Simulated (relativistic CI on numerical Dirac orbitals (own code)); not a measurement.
Calculated at this level of theory: Dirac-Coulomb-Breit CI, orbitals from a KLI potential per configuration, QED by a radiative potential, unscaled Slater integrals (own radial code, finite nucleus).

Configurations in the expansion (outside the closed core [Ne]): 3s²3p⁶3d⁵, 3s²3p⁵3d⁶, 3s²3p⁴3d⁷, 3s3p⁶3d⁶, 3p⁶3d⁷, 3s²3p⁶3d⁴4s, 3s3p⁵3d⁷, 3s²3p⁶3d⁴4p, 3s²3p⁶3d⁴4d, 3s²3p⁴3d⁶4s, 3s²3p⁵3d⁵4s, 3s²3p⁶3d⁴4f, 3s²3p⁶3d³4s², 3s²3p⁴3d⁶4p, 3s²3p⁵3d⁵4p, 3s²3p⁶3d³4s4p, 3s²3p⁶3d³4s4d, 3s3p⁵3d⁶4s, 3s²3p⁶3d⁴5s, 3s²3p⁵3d⁴4s², 3s²3p⁶3d³4p², 3s3p⁶3d⁵4s, 3s²3p⁶3d⁴5d, 3s²3p⁶3d⁴5g, 3s²3p⁶3d³4d², 3p⁶3d⁵4s². Levels of other configurations are missing.

At this charge energies of transitions that change n are usually good to better than 1 %, and those within a shell (Δn = 0) to a few per cent.

Outline of the computed level scheme of Fl XCII. Lowest level of each configuration: 3s²3p⁶3d⁵ ²D5/2 at 0.00 eV; 3s²3p⁵3d⁶ ⁴G°11/2 at 1086.49 eV.

Some strong electric-dipole decays among the lowest 45 levels: 3s²3p⁵3d⁶ ²D°5/2 → 3s²3p⁶3d⁵ ²D5/2 (1.5e+13 s⁻¹); 3s²3p⁵3d⁶ ²P°3/2 → 3s²3p⁶3d⁵ ²D5/2 (1.2e+13 s⁻¹); 3s²3p⁵3d⁶ ²F°7/2 → 3s²3p⁶3d⁵ ²D5/2 (4.3e+12 s⁻¹); 3s²3p⁵3d⁶ ⁴D°7/2 → 3s²3p⁶3d⁵ ²D5/2 (1.4e+12 s⁻¹); 3s²3p⁵3d⁶ ²P°3/2 → 3s²3p⁶3d⁵ ²D5/2 (3.0e+11 s⁻¹); 3s²3p⁵3d⁶ ⁴H°13/2 → 3s²3p⁶3d⁵ ²H11/2 (2.3e+11 s⁻¹); 3s²3p⁵3d⁶ ⁶F°9/2 → 3s²3p⁶3d⁵ ⁴G7/2 (1.2e+11 s⁻¹); 3s²3p⁵3d⁶ ²P°1/2 → 3s²3p⁶3d⁵ ⁴D3/2 (6.2e+10 s⁻¹).

LS names give the leading component of a level, which can be under half, so a name can repeat, a term be missing and a line seem to break the LS rules.

The calculation behind this took 14 s of wall time on one thread (processor not recorded).
